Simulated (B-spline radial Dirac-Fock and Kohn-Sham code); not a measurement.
# How the settings move the core levels of Sg⁴⁺

ΔSCF core binding energies without Breit or QED terms, calculated with an atomic code on a B-spline grid. Keys: rel is the Hamiltonian (dirac, or spin-free x2c and nr, where L3 and M5 stand for the whole 2p and 3d shells), method is hf or an exchange,correlation pair (spin-unpolarised, also for the hole states), nuc the nuclear model, radius_factor scales its radius, rmax is the box in bohr, h the logarithmic mesh step, order the B-spline order, points the quadrature points per cell, c_factor scales the speed of light, and damp, ndamp, maxit and tol steer the iteration. The run stops when the commutator error falls below 10·tol·max(1, Z/10), or the numerical noise floor, and the energy has settled to about 1e-8 Ha; the virial ratio is −V/T.

Base input:

```json
{"items": [{"Z": 106, "q": 4, "cfg": [[1, 0, 2], [2, 0, 2], [2, 1, 6], [3, 0, 2], [3, 1, 6], [3, 2, 10], [4, 0, 2], [4, 1, 6], [4, 2, 10], [4, 3, 14], [5, 0, 2], [5, 1, 6], [5, 2, 10], [5, 3, 14], [6, 0, 2], [6, 1, 6], [6, 2, 2]], "A": 269, "rrms": 5.9666, "do": "settings", "holes": ["K", "L3", "M5"],
  "settings": [{"rel": "dirac", "method": "hf", "nuc": "fermi", "radius_factor": 1.0, "rmax": 45.0, "h": 0.3, "order": 8, "points": 10, "c_factor": 1.0, "maxit": 60, "damp": 0.5, "ndamp": 3, "tol": 1e-08}]}]}
```

The ground state converged in 10 iterations, with total energy -40720.78613 Ha, virial ratio 1.74210 and highest orbital energy -44.51 eV. ΔSCF binding energies: K (1s) 166014.6 eV, L3 (2p3/2) 24061.3 eV, M5 (3d5/2) 5353.8 eV.

Changes from the base run:

```
                                   changed setting  Δ total energy (Ha)   Δ K (eV)  Δ L3 (eV)  Δ M5 (eV)  iterations
                                    c_factor = 0.8                    ?          ?          ?          ?           ?
                                        rel = "nr"          +4798.92816  -30457.76    -379.32    +167.14          10
method = "wc,pbe"; radius_factor = 2.0; damp = 0.2            +90.77417    -981.93     -61.13     -36.78          10
         nuc = "gauss"; c_factor = 0.8; damp = 0.2          -5910.31291  +37348.83      -1.70    -158.95          10
                                         order = 7             +0.00056       0.00       0.00       0.00          11
                                        damp = 0.2              0.00000       0.00       0.00       0.00          10
                                           h = 0.5             +3.16298      +3.21      +4.36      +5.62          10
```

**Question.** What does the change c_factor = 0.8 do?

**Answer.** The total energy moves by -5898.40192 Ha and the binding energies by K +37250.10 eV, L3 -0.90 eV, M5 -158.75 eV; the run takes 11 iterations.
